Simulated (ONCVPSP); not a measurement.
# Cutoff test, Co (Z = 27), ONCV

Co (Z = 27), optimised norm-conserving Vanderbilt (ONCV), made with ONCVPSP 4.0.1 (PBE, scalar-relativistic). Core [Ar], reference 3d7 4s2. Waves: 4s: rc 2.00 bohr, ncon 4, nbas 7, qcut 3.4 1/bohr, 2 projectors, debl 1.3 Ha; p scattering state at 0.07 Ha: rc 1.75 bohr, ncon 4, nbas 9, qcut 5.1 1/bohr, 2 projectors, debl 1.5 Ha; 3d: rc 1.75 bohr, ncon 4, nbas 9, qcut 10.4 1/bohr, local. Local part: the d channel. Core correction: Teter function fitted to the true core (icmod 2), fcfact 0.25.

For each optimised wave give the share of its norm inside rc, the residual kinetic energy above qcut (Ha) and the cutoffs (Ha) for errors of 10, 1, 0.1 and 0.01 mHa per electron.

```json
{"wave": "4s", "norm inside rc": "0.222", "residual KE": "2.5e-04", "10 mHa": "3.0", "1 mHa": "4.8", "0.1 mHa": "7.7", "0.01 mHa": "19.1"}
{"wave": "s projector 2", "norm inside rc": "0.237", "residual KE": "3.6e-03", "10 mHa": "4.9", "1 mHa": "24.1", "0.1 mHa": "41.7", "0.01 mHa": "49.0"}
{"wave": "p projector 1", "norm inside rc": "0.097", "residual KE": "1.0e-03", "10 mHa": "1.7", "1 mHa": "13.4", "0.1 mHa": "80.0", "0.01 mHa": "96.2"}
{"wave": "p projector 2", "norm inside rc": "0.186", "residual KE": "9.7e-03", "10 mHa": "12.8", "1 mHa": "74.9", "0.1 mHa": "113.9", "0.01 mHa": "146.7"}
{"wave": "3d", "norm inside rc": "0.875", "residual KE": "1.8e-07", "10 mHa": "31.9", "1 mHa": "38.0", "0.1 mHa": "42.9", "0.01 mHa": "47.0"}
```

The occupied waves need 38 Ha and 43 Ha for 1 and 0.1 mHa. Note: ghosts flagged at negative energy: s at -94.3 eV, p at -57.9 eV; GHOST(+) flagged for p at 66.6 eV. A true bound ghost makes a file unfit for plane-wave use.

Time and hardware: the ONCVPSP run behind this took 2.8 s of wall time on one thread (processor not recorded).
